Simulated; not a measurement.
A set of 12 reactions (ligand exchange), with CCSD(T)/CBS values in kJ/mol:

```json
{"reaction": "`C[Si@H](N)[Si@@H](N)F` + H–F → `N[Si@H](F)[Si@@H](N)F` + CH₄", "ΔE": "-153.1"}
{"reaction": "`F[Si](F)(Cl)[SiH](Cl)Cl` + `O[SiH2]O` → `O[SiH2]O[SiH](Cl)Cl` + `F[SiH](F)Cl`", "ΔE": "-147.0"}
{"reaction": "`C[S][Sn][F]` + CH₃OH → `C[O][Sn][S]C` + H–F", "ΔE": "48.2"}
{"reaction": "`F[CH2][GeH2][Cl]` + H₂S → `F[CH2][GeH2][SH]` + HCl", "ΔE": "23.4"}
{"reaction": "`CB(S)C(N)F` + `O[SiH3]` → `CB(S)O[SiH3]` + `NCF`", "ΔE": "-124.2"}
{"reaction": "`P[PH][GaH2]` + `PBS` → `PBSP` + `[PH2][GaH2]`", "ΔE": "2.8"}
{"reaction": "`BOB[SiH3]` + CH₃NH₂ → `CN[SiH3]` + `BOB`", "ΔE": "-68.5"}
{"reaction": "`C=C[SiH](O)O` + `CN[SiH2]F` → `CN([SiH2]F)[SiH](O)O` + `C=C`", "ΔE": "-65.8"}
{"reaction": "`C#[C][Al]([F])[Cl]` + NH₃ → `C#[C][Al]([NH2])[F]` + HCl", "ΔE": "64.5"}
{"reaction": "`[CH3][V](=[NH])([F])[F]` + H–F → `[NH]=[V]([F])([F])[F]` + CH₄", "ΔE": "-129.1"}
{"reaction": "`BO[SiH2]C` + CH₃SH → `BO[SiH2]SC` + CH₄", "ΔE": "-65.8"}
{"reaction": "`O[SiH](O)Br` + `[OH][AlH2]` → `O[SiH](Br)[O][AlH2]` + H₂O", "ΔE": "-28.5"}
```

Isolated molecules relaxed with PBE0-D4/def2-TZVP; ΔE leaves out vibrations. CCSD(T)/CBS adds triple-zeta CCSD(T) − MP2 to the extrapolated MP2 energy (def2 sets, frozen cores). This one scheme is used for every species. DFT in def2-TZVPP. B3LYP here is the variant with VWN-RPA as its local correlation; programs differ in this. def2 core potentials past Kr. For Br, Ga, Ge, Sn, V outer-core shells are correlated without core-valence functions, which leaves a few kJ/mol of doubt a bond. Scalar relativity is left out up to krypton. Each species was taken in one conformer, which may not be the lowest.

Give the mean, mean absolute and largest difference (level minus CCSD(T)/CBS, kJ/mol) for: PBE-D4, B3LYP-D4, ωB97X-V, ωB97M-V, r2SCAN, PBE0, MP2/def2-TZVPP, SCS-MP2/def2-TZVPP, CCSD/def2-TZVPP, CCSD(T)/def2-TZVPP, MP2/def2-QZVPP, SCS-MP2/def2-QZVPP, MP2/CBS(def2), CCSD/CBS(def2). (An estimate is asked.)

Computed: 
```tsv
level	mean	mean absolute	largest
PBE-D4	4.7	10.1	31.7
B3LYP-D4	-2.2	5.8	-21.7
ωB97X-V	0.1	5.5	-20.7
ωB97M-V	-0.4	4.3	-12.9
r2SCAN	-0.1	7.1	-32.9
PBE0	4.5	7.3	18.3
MP2/def2-TZVPP	-4.7	5.2	-30.8
SCS-MP2/def2-TZVPP	-5.1	6.1	-29.2
CCSD/def2-TZVPP	-0.9	2.8	-6.2
CCSD(T)/def2-TZVPP	-0.9	1.9	-6.7
MP2/def2-QZVPP	-4.4	4.9	-27.2
SCS-MP2/def2-QZVPP	-4.8	5.7	-25.9
MP2/CBS(def2)	-3.7	4.7	-24.1
CCSD/CBS(def2)	0.0	2.7	6.9
```

The largest T1 diagnostic in the set is 0.030, for `[CH3][V](=[NH])([F])[F]` (customary mark 0.02).

CCSD(T)/CBS is a level of theory with its own doubt, and the functionals carry their triple-zeta basis error, so these figures describe this set and don't rank the functionals.

Wall times of runs on species here (2 to 15 atoms): PBE-D4/def2-TZVPP single point (43 runs), 0.2 to 10 s each on 2 to 4 threads, plus one NVIDIA H100 GPU for 6 of the runs; B97M-V/def2-TZVPP single point (34 runs), 0.45 to 18 s each on 2 to 4 threads, plus one NVIDIA H100 GPU for one of the runs; CCSD(T)/def2-TZVPP single point (43 runs), 0.25 s to 5.4 min each on 2 to 4 threads, plus one NVIDIA H100 GPU for 8 of the runs; PBE0-D4/def2-TZVP vibrational analysis (32 runs), 0.8 s to 3.3 min each on 2 to 4 threads. They ran on various AMD EPYC, Arm Neoverse and Intel Xeon processors (where recorded). Some hosts and some GPUs were shared with other jobs. The program was a development build.
